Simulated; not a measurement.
Question: Predict a relaxed structure of Cu(NCMe)(OH) (C₂H₄CuNO), charge 0, singlet, at r2SCAN-D4/def2-SVP.

Answer: 
```xyz
9

Cu    1.426   -0.915   -1.366
N     0.275   -0.213   -0.194
C    -0.479    0.251    0.566
C    -1.414    0.828    1.507
H    -1.287    0.365    2.498
H    -2.450    0.662    1.173
H    -1.245    1.912    1.603
O     2.586   -1.663   -2.463
H     2.589   -1.226   -3.324
```
The metal has 2 neighbours: N 1.79 Å, O 1.76 Å. This is one stationary point.

The r2SCAN-D4/def2-SVP relaxation behind this (9 atoms in its input) took 13 s on 4 threads of Intel Xeon 6975P-C. The host was shared with other jobs. The program was a development build.
